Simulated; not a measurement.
Reactions of C2H7NOSi (`CC(=O)[SiH2]N`).

Calculated with an electronic-structure code (gas phase, PBE0-D4/def2-TZVP geometries, no zero-point term in ΔE). CBS: MP2 limit from def2 TZ/QZ plus the TZ coupled-cluster correction, frozen cores. This one scheme is used for every species. Functionals use def2-TZVPP. Elements past krypton have def2 core potentials. For Ge, Se, Te outer-core shells are correlated without core-valence functions, which leaves a few kJ/mol of doubt a bond. Scalar relativity is left out up to krypton. One conformer a species, not always the lowest.

```json
{"reaction": "`CC(=O)[SiH2]N` + `O[SiH3]` → `N[SiH2]O[SiH3]` + `CC=O`", "CCSD/CBS(def2) (kJ/mol)": "-147", "r2SCAN-D4 (kJ/mol)": "-140", "CCSD(T)/CBS(def2) (kJ/mol)": "-143"}
{"reaction": "`CC(=O)[SiH2]N` + `NCN` → `NCN[SiH2]N` + `CC=O`", "CCSD/CBS(def2) (kJ/mol)": "-81", "r2SCAN-D4 (kJ/mol)": "-76", "CCSD(T)/CBS(def2) (kJ/mol)": "-79"}
{"reaction": "`CC(=O)[SiH2]N` + `COC=O` → `CO[SiH2]N` + `CC(=O)C=O`", "CCSD/CBS(def2) (kJ/mol)": "-78", "r2SCAN-D4 (kJ/mol)": "-59", "CCSD(T)/CBS(def2) (kJ/mol)": "-74"}
{"reaction": "`CC(=O)[SiH2]N` + `O[SiH2]S` → `N[SiH2][SiH](O)S` + `CC=O`", "CCSD/CBS(def2) (kJ/mol)": "-5", "r2SCAN-D4 (kJ/mol)": "-9", "CCSD(T)/CBS(def2) (kJ/mol)": "-5"}
{"reaction": "`CC(=O)[SiH2]N` + `CNC=[Se]` → `N[SiH2]C=[Se]` + `CNC(C)=O`", "CCSD/CBS(def2) (kJ/mol)": "-24", "r2SCAN-D4 (kJ/mol)": "-16", "CCSD(T)/CBS(def2) (kJ/mol)": "-24"}
{"reaction": "`CC(=O)[SiH2]N` + `O[SiH2]N[SiH3]` → `N[SiH2]N[SiH2]O` + `CC(=O)[SiH3]`", "CCSD/CBS(def2) (kJ/mol)": "-12", "r2SCAN-D4 (kJ/mol)": "-13", "CCSD(T)/CBS(def2) (kJ/mol)": "-13"}
{"reaction": "`CC(=O)[SiH2]N` + `[SiH3][SiH2][TeH]` → `C[Te][SiH2][SiH3]` + `N[SiH2]C=O`", "CCSD/CBS(def2) (kJ/mol)": "25", "r2SCAN-D4 (kJ/mol)": "32", "CCSD(T)/CBS(def2) (kJ/mol)": "23"}
{"reaction": "`CC(=O)[SiH2]N` + `COCO` → `COCOC(C)=O` + `N[SiH3]`", "CCSD/CBS(def2) (kJ/mol)": "-40", "r2SCAN-D4 (kJ/mol)": "-52", "CCSD(T)/CBS(def2) (kJ/mol)": "-41"}
{"reaction": "`CC(=O)[SiH2]N` + `N=CCO` → `COCC=N` + `N[SiH2]C=O`", "CCSD/CBS(def2) (kJ/mol)": "92", "r2SCAN-D4 (kJ/mol)": "99", "CCSD(T)/CBS(def2) (kJ/mol)": "94"}
{"reaction": "`CC(=O)[SiH2]N` + `[SH][GeH3]` → `N[SiH2][S][GeH3]` + `CC=O`", "CCSD/CBS(def2) (kJ/mol)": "-90", "r2SCAN-D4 (kJ/mol)": "-89", "CCSD(T)/CBS(def2) (kJ/mol)": "-91"}
```

Largest T1 diagnostic: 0.016, for `CNC=[Se]`.

Wall times of runs on species here (6 to 15 atoms): PBE0-D4/def2-TZVPP single point (27 runs), 0.6 to 11 s each on 2 to 4 threads, plus one NVIDIA H100 GPU for one of the runs; r2SCAN-D4/def2-TZVPP single point (27 runs), 1.2 to 14 s each on 2 to 4 threads, plus one NVIDIA H100 GPU for one of the runs; CCSD(T)/def2-TZVPP single point (27 runs), 3.6 s to 5.2 min each on 2 to 4 threads, plus one NVIDIA H100 GPU for 3 of the runs; PBE0-D4/def2-TZVP vibrational analysis (14 runs), 15 s to 6.4 min each on 2 to 4 threads. They ran on various AMD EPYC, Arm Neoverse and Intel Xeon processors (where recorded). Some hosts and some GPUs were shared, so the times are rough. The program was a development build.
